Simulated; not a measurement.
Reactions of `[CH3][AlH][SiH](O)F`.

Program: an electronic-structure code. Geometries: PBE0-D4/def2-TZVP. ΔE: electronic, gas phase. CCSD(T)/CBS adds triple-zeta CCSD(T) − MP2 to the extrapolated MP2 energy (def2 sets, frozen cores). This one scheme is used for every species, atoms too. For atomizations the MP2-based limit and the directly extrapolated one differ by several kJ/mol either way, and by 10 to 25 for some Ge, Se and Sn compounds, so smaller differences from it don't rank the levels. Functionals use def2-TZVPP. Open shells (•) are unrestricted, without spin–orbit coupling. Spin–orbit coupling would lower the free atoms: a little for Al, C, F, O, Si. def2 core potentials past Kr. Bonds to Ta, Te are less sure, by a few kJ/mol each and by 10 to 20 or more in all where they break to atoms, as the def2 sets lack core-valence functions. One conformer a species, not always the lowest.

```
                                                                                             reaction  CCSD/CBS(def2) (kcal/mol)  PBE-D4 (kcal/mol)
                                              `[CH3][AlH][SiH](O)F` → Al• + C• + F• + 6 H• + O• + Si•                      919.0              930.9
                         `[CH3][AlH][SiH](O)F` + `O[SiH](F)F` → `[CH3][AlH][O][SiH](F)F` + `O[SiH2]F`                      -47.0              -39.1
`[CH3][AlH][SiH](O)F` + `[NH]=[Ta]([Cl])([Cl])[Cl]` → `C[N]=[Ta]([Cl])([Cl])[Cl]` + `O[SiH](F)[AlH2]`                       11.2               11.0
                                                  `[CH3][AlH][SiH](O)F` → `[CH3][AlH][OH]` + `F[SiH]`                       35.7               38.4
                                               `[CH3][AlH][SiH](O)F` + H₂ → `[CH3][AlH][SiH2]F` + H₂O                       18.9               19.1
                          `[CH3][AlH][SiH](O)F` + `[SiH3][TeH]` → `[CH3][AlH][Te][SiH3]` + `O[SiH2]F`                      -36.8              -32.4
                                      `[CH3][AlH][SiH](O)F` + SiH₄ → `[CH3][AlH][SiH](F)[SiH3]` + H₂O                       24.5               19.4
                                        `[CH3][AlH][SiH](O)F` + CH₃SH → `CS[SiH](O)F` + `[CH3][AlH2]`                      -19.8              -17.3
                                        `[CH3][AlH][SiH](O)F` → `[CH2]` (triplet) + `O[SiH](F)[AlH2]`                      111.1              116.4
                 `[CH3][AlH][SiH](O)F` + `[SiH3]N[SiH3]` → `[CH3][AlH][N]([SiH3])[SiH3]` + `O[SiH2]F`                      -31.1              -26.1
```

(1) Give the CCSD(T)/CBS values in the same order. (Best estimate.)

Largest T1 diagnostic: 0.018, for Al•.

Answers

(1) The program gave: 930.4, -46.2, 11.3, 36.3, 19.6, -37.1, 23.9, -20.0, 114.0, -31.4 kcal/mol.

Wall-clock times of runs on species here (2 to 15 atoms): PBE-D4/def2-TZVPP single point (22 runs), 0.1 to 4.8 s each on 2 to 4 threads, plus one NVIDIA H100 GPU for one of the runs; PBE0-D4/def2-TZVPP single point (22 runs), 0.05 to 7.5 s each on 2 to 4 threads, plus one NVIDIA H100 GPU for one of the runs; PBE0-D4/def2-TZVP relaxation (22 runs), 0.15 s to 3.8 min each on 2 to 4 threads, plus one NVIDIA H100 GPU for one of the runs; CCSD(T)/def2-TZVPP single point (22 runs), 0.1 s to 12 min each on 2 to 4 threads, plus one NVIDIA H100 GPU for 2 of the runs; PBE0-D4/def2-TZVP vibrational analysis (18 runs), 0.15 s to 4.7 min each on 2 to 4 threads. They ran on various AMD EPYC, Arm Neoverse and Intel Xeon processors (where recorded). Some hosts and some GPUs were shared, so the times are rough. The program was a development build.
